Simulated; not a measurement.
Pulling on the O5–H6 bond in BFH4O (SMILES BF.O) (multiplicity 1 held, fragments rigid). Energies count from the point at 0.968 Å.
Geometry at that point (charge 0, multiplicity 1):
```xyz
7

B     -0.697     0.242     0.153
H     -0.933     0.391     1.321
H     -1.550    -0.179    -0.580
F      0.157     1.168    -0.401
O      0.346    -1.196     0.246
H      1.124    -0.971     0.776
H      0.663    -1.398    -0.646
```

Restricted levels (R-, RO-) in cc, def2 and unpolarised 6-31G sets keep to the state of the molecule at rest. U- levels take the lowest unrestricted solution at each point, which mixes spins at long bonds. Active spaces are followed from a long bond inwards. Levels need not reach the same state.

Correlated levels freeze the cores.

Run with an electronic-structure code (Gaussian basis) for Hartree–Fock, density functionals and correlated methods. Each number belongs to the level named beside it.

Energies in kcal/mol.

| R (Å) | R-HF/cc-pVDZ | U-HF/cc-pVDZ | R-MP2/cc-pVDZ | R-CCSD(T)/cc-pVDZ | CASSCF(4,3)/cc-pVDZ | FIC-MRCISD+Q on CASSCF(4,3)/cc-pVDZ |
|---|---|---|---|---|---|---|
| 0.774 | 32.4 | 32.4 | 37.2 | 37.2 | 36.5 | 37.0 |
| 0.871 | 5.0 | 5.0 | 7.4 | 7.4 | 7.2 | 7.3 |
| 0.968 | 0.0 | 0.0 | 0.0 | 0.0 | 0.0 | 0.0 |
| 1.065 | 6.7 | 6.7 | 4.4 | 4.3 | 4.2 | 4.4 |
| 1.161 | 19.3 | 19.3 | 14.6 | 14.4 | 14.0 | 14.6 |
| 1.307 | 42.6 | 42.6 | 34.4 | 33.6 | 32.4 | 34.0 |
| 1.452 | 66.8 | 65.8 | 54.9 | 53.2 | 50.7 | 53.7 |
| 1.694 | 103.7 | 83.8 | 85.3 | 80.7 | 75.4 | 81.3 |
| 1.936 | 134.7 | 88.9 | 108.7 | 99.2 | 91.1 | 100.1 |
| 2.226 | 164.2 | 90.3 | 127.8 | 109.7 | 100.6 | 112.0 |
| 2.613 | 193.1 | 90.4 | 140.9 | 108.6 | 104.8 | 117.6 |
| 3.097 | 216.9 | 90.3 | 143.2 | 96.8 | 106.0 | 119.2 |

Doubts at one or more of the structures used: a restricted determinant that unrestricted orbitals would lower (R-HF/cc-pVDZ, R-MP2/cc-pVDZ, R-CCSD(T)/cc-pVDZ); a spin-contaminated determinant (U-HF/cc-pVDZ); other coupled-cluster roots lie near (R-CCSD(T)/cc-pVDZ); T1 above 0.05 (R-CCSD(T)/cc-pVDZ); active orbitals that take no part (CASSCF(4,3)/cc-pVDZ, FIC-MRCISD+Q on CASSCF(4,3)/cc-pVDZ).

The program is a code for electronic structure.
